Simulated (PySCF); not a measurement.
propene (C₃H₆), singlet, at a GFN2-xTB geometry. Base run: CASSCF(6,4)/6-31G* in PySCF.

The PySCF input:
```python
from pyscf import gto, scf, mcscf
import numpy

mol = gto.M(
    atom='''
C     1.279892    0.123522    0.009191
C     0.008252    0.474861    0.009243
H     1.580863   -0.911474   -0.009262
H     2.074598    0.849719    0.027481
H    -0.266597    1.522093    0.028072
C    -1.135740   -0.482434   -0.015379
H    -0.783764   -1.510907   -0.033434
H    -1.764433   -0.339590    0.863349
H    -1.755096   -0.305534   -0.894541
''',
    basis='6-31g*',
    charge=0,
    spin=0,
    verbose=4,
)

mf = scf.RHF(mol)
mf.kernel()
mc = mcscf.CASSCF(mf, 4, 6)
mc.fix_spin_(ss=0.0)
mc.kernel()
occ = numpy.linalg.eigvalsh(mc.fcisolver.make_rdm1(mc.ci, mc.ncas, mc.nelecas))[::-1]
ss = mc.fcisolver.spin_square(mc.ci, mc.ncas, mc.nelecas)[0]
print('natural occupations', occ.round(4), ' <S^2>', round(ss, 4))
```

Each row names what was changed in the base input (with any setting that the change needs).

```json
[
 {"change": "base", "ΔE vs base (mEh)": "0.000", "natural occupations": "2.00 2.00 1.92 0.08", "<S^2> of the state": "0.00", "core-seconds (rough)": "7", "outcome": "converged"},
 {"change": "solver = newton", "ΔE vs base (mEh)": "0.000", "natural occupations": "2.00 2.00 1.92 0.08", "<S^2> of the state": "0.00", "core-seconds (rough)": "6", "outcome": "converged"},
 {"change": "orbitals = fixed (CASCI); correction = SC-NEVPT2", "ΔE vs base (mEh)": "-358.7", "natural occupations": "2.00 2.00 1.95 0.05", "<S^2> of the state": "0.00", "core-seconds (rough)": "0.6", "outcome": "converged"},
 {"change": "conv_tol = 1e-5", "ΔE vs base (mEh)": "0.332", "natural occupations": "2.00 2.00 1.92 0.08", "<S^2> of the state": "0.00", "core-seconds (rough)": "5", "outcome": "converged"},
 {"change": "active space = 2 electrons, 3 orbitals", "ΔE vs base (mEh)": "-0.550", "natural occupations": "1.92 0.08 0.00", "<S^2> of the state": "0.00", "core-seconds (rough)": "5", "outcome": "converged"},
 {"change": "orbitals = fixed (CASCI)", "ΔE vs base (mEh)": "12.320", "natural occupations": "2.00 2.00 1.95 0.05", "<S^2> of the state": "0.00", "core-seconds (rough)": "0.7", "outcome": "converged"},
 {"change": "active space = 4 electrons, 3 orbitals", "ΔE vs base (mEh)": "0.342", "natural occupations": "2.00 1.92 0.08", "<S^2> of the state": "0.00", "core-seconds (rough)": "9", "outcome": "converged"},
 {"change": "active space = 10 electrons, 9 orbitals", "ΔE vs base (mEh)": "-", "natural occupations": "-", "<S^2> of the state": "-", "core-seconds (rough)": "-", "outcome": "not converged"},
 {"change": "correction = SC-NEVPT2", "ΔE vs base (mEh)": "-358.3", "natural occupations": "2.00 2.00 1.92 0.08", "<S^2> of the state": "0.00", "core-seconds (rough)": "7", "outcome": "converged"},
 {"change": "state_average = 2 states", "ΔE vs base (mEh)": "11.485", "natural occupations": "-", "<S^2> of the state": "-", "core-seconds (rough)": "10", "outcome": "converged"},
 {"change": "active space = 10 electrons, 8 orbitals", "ΔE vs base (mEh)": "[?]", "natural occupations": "[?]", "<S^2> of the state": "0.00", "core-seconds (rough)": "20", "outcome": "converged"}
]
```

### Question
Complete the blanks.

### Answer

- active space = 10 electrons, 8 orbitals, ΔE vs base (mEh): -41.774
- active space = 10 electrons, 8 orbitals, natural occupations: 2.00 2.00 1.98 1.98 1.93 0.07 0.02 0.02

Active orbitals are taken around the Fermi level unless the row says otherwise; CASSCF can end in different local minima, and two programs can end on different orbitals. State-averaged rows give the lowest state.
